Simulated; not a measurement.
Total energies of Cu(NH3)(OMe) (CH₆CuNO) from the program at CCSD(T)/def2-TZVP, gas phase (1 Eh = 27.2114 eV = 2625.5 kJ/mol). The reference geometry is relaxed at PBE-D4/def2-SVP.

```xyz
10

Cu    0.4935    0.2403    0.2998
N     1.4738   -0.2686    1.8755
H     2.0656   -1.1001    1.7226
H     0.8510   -0.4933    2.6668
H     2.1025    0.4826    2.2019
O    -0.3150    0.8492   -1.1719
C    -1.4036    0.2126   -1.7460
H    -1.2014   -0.8278   -2.1288
H    -1.7596    0.7905   -2.6402
H    -2.3070    0.1145   -1.0799
```

```json
{"state": "charge 0 singlet", "geometry": "reference", "energy (Eh)": "-1810.77264"}
{"state": "charge 1 doublet", "geometry": "reference", "energy (Eh)": "-1810.49718"}
{"state": "free Cu atom (doublet)", "geometry": "–", "energy (Eh)": "-1639.28414"}
{"state": "free N atom (quartet)", "geometry": "–", "energy (Eh)": "-54.51594"}
{"state": "free H atom (doublet)", "geometry": "–", "energy (Eh)": "-0.49981"}
{"state": "free O atom (triplet)", "geometry": "–", "energy (Eh)": "-74.97674"}
{"state": "free C atom (triplet)", "geometry": "–", "energy (Eh)": "-37.78103"}
```

Correlated methods freeze 12 core orbitals.

(1) Work out the vertical ionisation energy to the doublet.

(2) What is the binding energy per atom against free atoms?

(1) E(charge 1 doublet) − E(charge 0 singlet) = -1810.49718 − (-1810.77264) = 0.27546 Eh = 7.50 eV.

(2) Atoms: 1 × (-1639.28414) + 1 × (-54.51594) + 6 × (-0.49981) + 1 × (-74.97674) + 1 × (-37.78103) = -1809.55671 Eh. Binding: -1809.55671 − (-1810.77264) = 1.21593 Eh = 33.09 eV, or 3.31 eV for each of 10 atoms (no zero-point energy, no counterpoise term).

Of two timed runs behind this (inputs of 10 atoms), the shorter took 6.5 s of wall time and the longer 7 s, on one NVIDIA H100 GPU, with 2 threads of AMD EPYC 7R13. Launch command: `dft run in.yaml --threads 2 --pin off --events-out ev --progress --plain --max-ram 32768MiB --backend cuda --devices 0, --max-vram 18GiB`. The hosts and some GPUs were shared, and the program was a development build.
